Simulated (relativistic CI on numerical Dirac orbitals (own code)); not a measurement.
# Inner-shell lines of Mo⁶⁺

These numbers are calculated, not measured: Dirac-Coulomb-Breit CI, separate exchange-only KLI orbitals for each configuration, a model potential for QED, unscaled Slater integrals (own radial code, finite nucleus).

Configuration list (outside the closed core 1s2 2s2 3s2 3p6 3d10 4s2 4p6): 2p⁶, 2p⁵4d, 2p⁵5s, 2p⁵5d. Levels of other configurations are missing.

The table holds the strongest lines. The upper levels have an inner-shell vacancy. Auger decay, open to those above the ionisation limit, is not computed, and radiative decays to configurations outside the model are missing too. Absolute energies can be off by a few tenths of a per cent, and with unscaled integrals term splittings come out 10 to 25 % too wide, so close lines can change order. LS names give the leading component, which can be well under half, for lower levels too. Brackets number the levels in order of energy.

```
 E (eV)            Upper        Lower   A (s⁻¹)  gA (s⁻¹)
2534.24   2p⁵4d ³P°1 [3]  2p⁶ ¹S0 [1]  3.79e+10  1.14e+11
2536.37   2p⁵4d ¹P°1 [9]  2p⁶ ¹S0 [1]  1.37e+13  4.10e+13
2556.71  2p⁵5s ¹P°1 [11]  2p⁶ ¹S0 [1]  2.04e+11  6.11e+11
2579.16  2p⁵5d ³P°1 [13]  2p⁶ ¹S0 [1]  5.08e+09  1.52e+10
2579.75  2p⁵5d ¹P°1 [19]  2p⁶ ¹S0 [1]  3.86e+12  1.16e+13
2640.37  2p⁵4d ³D°1 [23]  2p⁶ ¹S0 [1]  7.61e+12  2.28e+13
2661.67  2p⁵5s ³P°1 [25]  2p⁶ ¹S0 [1]  8.77e+10  2.63e+11
2684.48  2p⁵5d ³D°1 [29]  2p⁶ ¹S0 [1]  2.05e+12  6.15e+12
```

The calculation behind this took 0.43 s on one thread (processor not recorded).
